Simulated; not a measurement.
A set of 12 reactions (isomerisation), with CCSD(T)/CBS values in kJ/mol:

```csv
reaction,ΔE
`O/C=N/CF` → `C/N=C(/O)F`,-10.7
`O/C=N/CF` → `FC1NCO1`,76.3
`COB(F)[CH2][AlH2]` → `[BH2][Al]([CH2]F)[O]C`,330.9
`N[SiH2][Al]([NH2])[F]` → `[NH2][Al]([F])[NH][SiH3]`,-102.1
`[SiH3]OC[SiH2]Cl` → `O[SiH2]C([SiH3])Cl`,50.3
`C=C[Si](O)(O)F` → `O=C[SiH](O)CF`,425.2
`CC(C)S` → `CCSC`,12.3
`CC([SiH3])BF` → `BC[SiH2]CF`,206.9
`[CH3][Ge][O][SiH3]` → `[CH3][GeH]1[O][SiH2]1`,74.5
`C=NB(C)[SiH3]` → `C=C([SiH3])BN`,-69.8
`C[Si](C)(N)F` → `C[SiH2]C(N)F`,370.5
`C[Si](F)([SiH3])[SiH3]` → `F[SiH]([SiH3])C[SiH3]`,-7.5
```

Gas-phase electronic energies from the program, PBE0-D4/def2-TZVP geometries. CCSD(T)/CBS adds triple-zeta CCSD(T) − MP2 to the extrapolated MP2 energy (def2 sets, frozen cores). Double bonds are as drawn, so ΔE can hold a change between cis and trans. DFT in def2-TZVPP. B3LYP here is the variant with VWN-RPA as its local correlation; programs differ in this. For Ge outer-core shells are correlated without core-valence functions, which leaves a few kJ/mol of doubt a bond. Scalar relativity is left out up to krypton. Each species was taken in one conformer, which may not be the lowest.

(1) Give the mean, mean absolute and largest difference (level minus CCSD(T)/CBS, kJ/mol) for: PBE-D4, r2SCAN-D4, PBE0-D4, B3LYP-D4, B2PLYP, r2SCAN, PBE0, MP2/def2-TZVPP, SCS-MP2/def2-TZVPP, CCSD/def2-TZVPP, CCSD(T)/def2-TZVPP, MP2/def2-QZVPP, SCS-MP2/def2-QZVPP, MP2/CBS(def2). (Best estimate.)

The largest T1 diagnostic in the set is 0.015, for `C=NB(C)[SiH3]` (customary mark 0.02).

CCSD(T)/CBS is a level of theory with its own doubt, and the functionals carry their triple-zeta basis error, so these figures describe this set and don't rank the functionals.

## Answers

(1) The calculation gave: 
| level | mean | mean absolute | largest |
| --- | --- | --- | --- |
| PBE-D4 | -3.9 | 16.2 | -47.6 |
| r2SCAN-D4 | -0.7 | 8.5 | 20.1 |
| PBE0-D4 | -2.6 | 10.7 | -27.0 |
| B3LYP-D4 | 0.5 | 9.8 | -23.1 |
| B2PLYP | 0.7 | 5.6 | -13.4 |
| r2SCAN | -0.7 | 8.7 | 20.5 |
| PBE0 | -2.6 | 11.4 | -28.7 |
| MP2/def2-TZVPP | 0.6 | 6.6 | 15.2 |
| SCS-MP2/def2-TZVPP | -1.1 | 3.2 | -9.6 |
| CCSD/def2-TZVPP | -0.3 | 2.6 | 6.5 |
| CCSD(T)/def2-TZVPP | -1.0 | 3.0 | -7.9 |
| MP2/def2-QZVPP | 1.2 | 7.0 | 13.6 |
| SCS-MP2/def2-QZVPP | -0.4 | 3.3 | -9.5 |
| MP2/CBS(def2) | 1.5 | 7.2 | 16.0 |

Wall times of runs on species here (9 to 14 atoms): PBE-D4/def2-TZVPP single point (23 runs), 1.6 to 4.9 s each on 2 to 4 threads, plus one NVIDIA H100 GPU for 2 of the runs; B3LYP-D4/def2-TZVPP single point (23 runs), 2.6 to 10 s each on 2 to 4 threads, plus one NVIDIA H100 GPU for 2 of the runs; PBE0-D4/def2-TZVP relaxation (23 runs), 10 s to 3.1 min each on 2 to 4 threads, plus one NVIDIA H100 GPU for 2 of the runs; PBE0-D4/def2-TZVP vibrational analysis (12 runs), 78 s to 7.9 min each on 2 to 4 threads. They ran on various AMD EPYC, Arm Neoverse and Intel Xeon processors (where recorded). Some hosts and some GPUs were shared, so the times are rough. The program was a development build.
